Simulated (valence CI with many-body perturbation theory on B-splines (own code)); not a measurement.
# Cn³¹⁺: magnetic and hyperfine properties of the levels

Calculated by valence CI with perturbative core correlation (CI+MBPT): three valence electrons over a frozen Dirac-Fock core [Xe] 4f14 5d10, a basis of 8 s, 8 p, 9 d, 9 f, 6 g, 3 h, 2 i functions for each j, with the one-electron correlation potential Σ1 (screened to all orders), the two-electron term Σ2, the three-electron term Σ3, Breit, model QED; selected single and double excitations, second order for the rest (own B-spline code, finite nucleus).

No measured spectrum was set against this ion. As an estimate, large intervals hold to a few tenths of a per cent, small ones and those within an open d or f shell to about a per cent. Core correlation moves these levels by up to 11000 cm⁻¹, and in measured spectra 5 to 20 % of such shifts remained as error; rates that hang on mixing are uncertain with them. The start configuration was taken from a lighter ion of the sequence.

A/g_I is the dipole constant over the nuclear g factor μ/I (μ in nuclear magnetons, uniformly magnetised nucleus), B/Q the quadrupole constant per barn. Both hold the static response of the core; the bare values leave it out. Large factors of s and p1/2 electrons are usually good to 5 to 10 %; those of open d and f shells near neutrality can be off by tens of per cent, and small factors of p3/2, d and f electrons come from cancelling terms and can be off by a factor of two or in sign, in half-filled shells by more. B is blank for J = 1/2, where it vanishes, and for nearly pure S terms. Energies count from the lowest level.

Levels are named by their leading jj configuration (3d3/2^4 stands for four electrons in 3d with j = 3/2), which in mixed levels can hold well under half, so a name can repeat and another be missing. Letters in brackets count levels of one name in rising energy.

```tsv
Level	E (cm⁻¹)	g	A/g_I (MHz)	A/g_I bare	B/Q (MHz/b)	B/Q bare
(5f5/2^3) J=9/2	0.0	0.811	6590	6030	897	750
(5f5/2^3) J=3/2	26559	0.796	6620	5900	-467	-403
(5f5/2^3) J=5/2	44151	0.797	6810	6050	686	546
(5f5/2^2 5f7/2) J=11/2 [a]	62909	0.979	4100	4610	2670	1850
(5f5/2^2 5f7/2) J=9/2 [a]	77806	0.999	3830	4680	-2460	-1920
(5f5/2^2 5f7/2) J=5/2 [a]	86895	0.993	3880	4350	-5080	-3850
(5f5/2^2 5f7/2) J=3/2 [a]	87453	1.283	-430	2310	-2680	-2190
(5f5/2^2 5f7/2) J=13/2	87473	1.010	3650	4550	8260	5920
(5f5/2^2 5f7/2) J=7/2 [a]	89331	0.992	3940	4700	-5750	-4310
(5f5/2^2 5f7/2) J=7/2 [b]	100440	1.069	2760	3710	2820	1860
(5f5/2^2 5f7/2) J=15/2	101220	1.028	3360	4500	14300	10200
(5f5/2^2 5f7/2) J=5/2 [b]	108780	1.102	2330	3890	5450	4140
(5f5/2^2 5f7/2) J=1/2	109120	0.239	15200	12600		
(5f5/2^2 5f7/2) J=3/2 [b]	109320	1.054	3080	4440	1760	1480
(5f5/2^2 5f7/2) J=11/2 [b]	111250	1.043	3120	4160	5710	3800
(5f5/2^2 5f7/2) J=9/2 [b]	119890	1.082	2570	3850	6000	4140
(5f5/2^2 6s) J=7/2	123510	0.704	-225000	-214000	6770	5290
(5f5/2^2 6s) J=9/2	133170	0.983	225000	215000	7050	5510
(5f5/2 5f7/2^2) J=13/2 [a]	138440	1.044	3150	3860	6160	4430
(5f5/2^2 6s) J=3/2	140530	0.519	-408000	-389000	-2920	-2240
(5f5/2^2 6s) J=5/2	147690	1.057	403000	384000	-4300	-3310
(5f5/2 5f7/2^2) J=9/2 [a]	152030	1.074	2710	3970	-3890	-2780
(5f5/2 5f7/2^2) J=7/2 [a]	154180	1.140	1710	3120	772	438
(5f5/2 5f7/2^2) J=15/2	156150	1.078	2620	3770	10700	7570
(5f5/2 5f7/2^2) J=11/2 [a]	157250	1.093	2390	3440	1390	735
(5f5/2 5f7/2^2) J=3/2 [a]	159850	1.276	-321	1530	-1090	-680
(5f5/2 5f7/2^2) J=7/2 [b]	160130	1.195	898	3160	5830	4150
(5f5/2 5f7/2^2) J=5/2 [a]	168780	1.177	1250	2960	-5970	-4440
(5f5/2 5f7/2^2) J=9/2 [b]	169930	1.090	2460	3320	4190	3000
(5f5/2 5f7/2^2) J=1/2	175360	0.418	13300	10700		
(5f5/2 5f7/2^2) J=11/2 [b]	176460	1.094	2400	3820	1710	1160
(5f5/2 5f7/2^2) J=13/2 [b]	179870	1.054	3010	4070	7250	5440
(5f5/2 5f7/2^2) J=3/2 [b]	183350	1.005	3660	4370	5160	3640
(5f5/2 5f7/2^2) J=17/2	183910	1.056	2960	3950	19500	14200
(5f5/2 5f7/2^2) J=5/2 [b]	188060	0.981	4150	5050	-506	-198
(5f5/2^2 6s) J=1/2	188680	2.245	2000000	1910000		
(5f5/2 5f7/2 6s) J=11/2 [a]	195520	1.123	180000	172000	9020	6550
(5f5/2 5f7/2 6s) J=9/2 [a]	198330	1.040	-34400	-31700	5940	4170
(5f5/2 5f7/2^2) J=7/2 [c]	199200	1.120	1990	2370	14100	10400
(5f5/2 5f7/2 6s) J=7/2 [a]	201080	1.167	134000	129000	-849	-941
```

Cost: the run behind this took 2.4 min of wall time on one thread of Arm Neoverse V2. The host was shared with other jobs.
